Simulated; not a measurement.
Final energies of tetraantimony in kcal/mol relative to the state "singlet", each level at its own relaxed geometry (unnamed code in def2-TZVP with def2 ECPs; open shells unrestricted; singlets unrestricted at PBE, unrestricted at r2SCAN, unrestricted at B3LYP (VWN5), unrestricted at PBE0). These are local relaxations, not a global search.

The multiplicity alone is fixed; the levels may sit in different spatial states of the open shells.

The structure taken as zero, at PBE0/def2-TZVP with def2 ECPs:

```xyz
4

Sb     1.6324    -0.1801    -0.5184
Sb    -0.9604    -1.2574    -0.6802
Sb    -0.0698    -0.0899     1.7185
Sb    -0.6023     1.5274    -0.5199
```
Charge 0, spin multiplicity 1.

```tsv
state	ends at PBE0 as	PBE	r2SCAN	B3LYP (VWN5)	PBE0
quintet	[Sb][Sb]1[Sb][Sb]1 (Cs)	69.9	64.2	62.5	___
singlet	bonds of the start (Td)	0.0	0.0	0.0	0.0
triplet	[Sb]1[Sb]2[Sb][Sb]12 (C2v)	33.5	31.2	30.1	___
```

Question: Estimate the withheld PBE0 energies.

Answer: 
- quintet, PBE0: 66.8
- triplet, PBE0: 32.5

Spin–orbit coupling is left out, which matters for heavy atoms.
